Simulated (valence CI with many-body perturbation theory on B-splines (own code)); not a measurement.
## Lv⁴²⁺: E2, M1 decay

Calculated by valence CI with perturbative core correlation (CI+MBPT): six valence electrons over a frozen Dirac-Fock core [Xe] 4f14, radial functions for each j: 7 s, 7 p, 8 d, 6 f, 4 g, 1 h, with the one-electron correlation potential Σ1, the two-electron term Σ2, the three-electron term Σ3, Breit, model QED; selected CI, second order for the rest, scaled by the run's own slope (own B-spline code, finite nucleus).

No measured spectrum was set against this ion. As an estimate, large intervals hold to a few tenths of a per cent, small ones and those within an open d or f shell to about a per cent. Among the levels kept, up to 540 cm⁻¹ of a level comes from second order outside the variational space, and about a tenth of that is noise between levels of different J, which matters for small intervals. The list stops below the first excitations out of the core. Only levels of the ground parity were solved; by the run's estimate the other parity begins above the list, which can be wrong where configurations are misplaced. The start configuration was taken from a lighter ion of the sequence.

Lines 51 to 93 of 93 in falling wavelength, among levels below 1142400 cm⁻¹, chosen from the decays that carry over 1 % of a level's rate. Wavelengths and rates use the calculated energies. Electric multipoles are in the length gauge with retardation, E1 and E2 with the static RPA response of the core. M1 uses the relativistic operator with retardation. S is in atomic units (e²a₀⁴ for E2 and M2, e²a₀⁶ for E3), for M1 in squared Bohr magnetons. Weak lines are less certain than strong ones. Lines between different terms over intervals too small for the method are left out, as are lines whose strength nearly cancels. The highest levels of a list are the least certain.

Levels are named by their leading jj configuration (3d3/2^4 stands for four electrons in 3d with j = 3/2), which in mixed levels can hold well under half, so a name can repeat and another be missing. Letters in brackets count levels of one name in rising energy.

```csv
λ vac (Å),Upper,Lower,Type,A (s⁻¹),S (a.u.)
250.4,(5d3/2^2 5d5/2^4) J=6,(5d3/2^3 5d5/2^3) J=6,M1,4.63e+05,3.50e+00
249.2,(5d3/2^2 5d5/2^4) J=4 [a],(5d3/2^3 5d5/2^3) J=4 [a],M1,1.53e+06,7.92e+00
248.6,(5d3/2^2 5d5/2^4) J=6,(5d3/2^3 5d5/2^3) J=5,M1,2.00e+05,1.48e+00
248.5,(5d3/2^2 5d5/2^4) J=4 [c],(5d3/2^3 5d5/2^3) J=3 [c],M1,4.54e+05,2.32e+00
248.4,(5d3/2^2 5d5/2^4) J=2 [b],(5d3/2^3 5d5/2^3) J=2 [a],M1,5.26e+05,1.49e+00
247.8,(5d3/2^2 5d5/2^4) J=4 [c],(5d3/2^3 5d5/2^3) J=4 [b],M1,3.40e+05,1.72e+00
246.6,(5d3/2^2 5d5/2^4) J=3 [a],(5d3/2^3 5d5/2^3) J=4 [a],M1,6.36e+05,2.47e+00
245.1,(5d3/2^2 5d5/2^4) J=3 [a],(5d3/2^3 5d5/2^3) J=3 [a],M1,7.50e+05,2.87e+00
241.1,(5d3/2^2 5d5/2^4) J=5,(5d3/2^3 5d5/2^3) J=4 [a],M1,6.60e+04,3.77e-01
240.6,(5d3/2^3 5d5/2^3) J=0,(5d3/2^4 5d5/2^2) J=2,E2,1.70e+04,1.23e-02
239.4,(5d3/2^3 5d5/2^3) J=3 [b],(5d3/2^4 5d5/2^2) J=4,M1,3.06e+05,1.09e+00
239.4,(5d3/2^3 5d5/2^3) J=3 [b],(5d3/2^4 5d5/2^2) J=4,E2,5.77e+03,2.84e-02
239.2,(5d3/2^2 5d5/2^4) J=4 [b],(5d3/2^3 5d5/2^3) J=5,M1,6.28e+05,2.87e+00
238.2,(5d3/2^2 5d5/2^4) J=1,(5d3/2^3 5d5/2^3) J=1 [a],M1,5.70e+05,8.57e-01
232.6,(5d3/2^2 5d5/2^4) J=2 [c],(5d3/2^3 5d5/2^3) J=3 [b],M1,5.86e+04,1.37e-01
232.2,(5d3/2^2 5d5/2^4) J=3 [b],(5d3/2^3 5d5/2^3) J=4 [a],M1,9.18e+04,2.98e-01
231.5,(5d3/2^3 5d5/2^3) J=1 [b],(5d3/2^4 5d5/2^2) J=2,M1,3.14e+04,4.34e-02
230.9,(5d3/2^2 5d5/2^4) J=2 [b],(5d3/2^3 5d5/2^3) J=1 [a],M1,2.37e+04,5.42e-02
230.0,(5d3/2^2 5d5/2^4) J=2 [c],(5d3/2^3 5d5/2^3) J=2 [a],M1,6.77e+04,1.53e-01
228.9,(5d3/2^3 5d5/2^3) J=4 [b],(5d3/2^4 5d5/2^2) J=2,E2,8.19e+02,4.13e-03
228.3,(5d3/2^3 5d5/2^3) J=2 [b],(5d3/2^4 5d5/2^2) J=2,M1,8.34e+04,1.84e-01
228.3,(5d3/2^3 5d5/2^3) J=3 [c],(5d3/2^4 5d5/2^2) J=2,M1,1.38e+05,4.25e-01
228.3,(5d3/2^3 5d5/2^3) J=3 [c],(5d3/2^4 5d5/2^2) J=2,E2,2.63e+03,1.02e-02
225.7,(5d3/2^2 5d5/2^4) J=4 [c],(5d3/2^3 5d5/2^3) J=3 [b],M1,1.49e+04,5.70e-02
225.6,(5d3/2^2 5d5/2^4) J=2 [d],(5d3/2^3 5d5/2^3) J=3 [c],M1,2.38e+05,5.06e-01
225.6,(5d3/2^2 5d5/2^4) J=2 [d],(5d3/2^3 5d5/2^3) J=2 [b],M1,4.92e+04,1.05e-01
225.0,(5d3/2^2 5d5/2^4) J=4 [b],(5d3/2^3 5d5/2^3) J=3 [a],M1,7.95e+04,3.02e-01
224.1,(5d3/2^2 5d5/2^4) J=2 [b],(5d3/2^3 5d5/2^3) J=3 [a],M1,1.32e+05,2.74e-01
222.5,(5d3/2^2 5d5/2^4) J=2 [d],(5d3/2^3 5d5/2^3) J=1 [b],M1,2.59e+05,5.30e-01
218.7,(5d3/2^3 5d5/2^3) J=4 [b],(5d3/2^4 5d5/2^2) J=4,M1,1.76e+04,6.13e-02
218.7,(5d3/2^3 5d5/2^3) J=4 [b],(5d3/2^4 5d5/2^2) J=4,E2,3.89e+03,1.56e-02
218.1,(5d3/2^3 5d5/2^3) J=2 [b],(5d3/2^4 5d5/2^2) J=4,E2,7.38e+03,1.63e-02
218.1,(5d3/2^3 5d5/2^3) J=3 [c],(5d3/2^4 5d5/2^2) J=4,M1,1.19e+05,3.19e-01
209.0,(5d3/2^2 5d5/2^4) J=2 [c],(5d3/2^3 5d5/2^3) J=3 [a],M1,1.26e+05,2.13e-01
206.6,(5d3/2^2 5d5/2^4) J=2 [d],(5d3/2^3 5d5/2^3) J=3 [b],M1,1.77e+05,2.89e-01
204.5,(5d3/2^2 5d5/2^4) J=2 [d],(5d3/2^3 5d5/2^3) J=2 [a],M1,5.96e+04,9.46e-02
204.4,(5d3/2^2 5d5/2^4) J=4 [c],(5d3/2^3 5d5/2^3) J=4 [a],M1,1.10e+05,3.14e-01
203.4,(5d3/2^2 5d5/2^4) J=4 [c],(5d3/2^3 5d5/2^3) J=3 [a],M1,7.19e+04,2.02e-01
203.4,(5d3/2^2 5d5/2^4) J=0 [b],(5d3/2^3 5d5/2^3) J=2 [b],E2,1.81e+04,5.62e-03
200.9,(5d3/2^2 5d5/2^4) J=0 [b],(5d3/2^3 5d5/2^3) J=1 [b],M1,1.06e+06,3.18e-01
192.5,(5d3/2^2 5d5/2^4) J=2 [d],(5d3/2^3 5d5/2^3) J=1 [a],M1,4.42e+04,5.85e-02
187.8,(5d3/2^2 5d5/2^4) J=2 [d],(5d3/2^3 5d5/2^3) J=3 [a],M1,9.85e+03,1.21e-02
176.1,(5d3/2^2 5d5/2^4) J=0 [b],(5d3/2^3 5d5/2^3) J=1 [a],M1,2.34e+04,4.74e-03
```

Cost: the calculation behind this took 38 min on one thread of Intel Xeon at 2.3 GHz. The host was shared with other jobs.
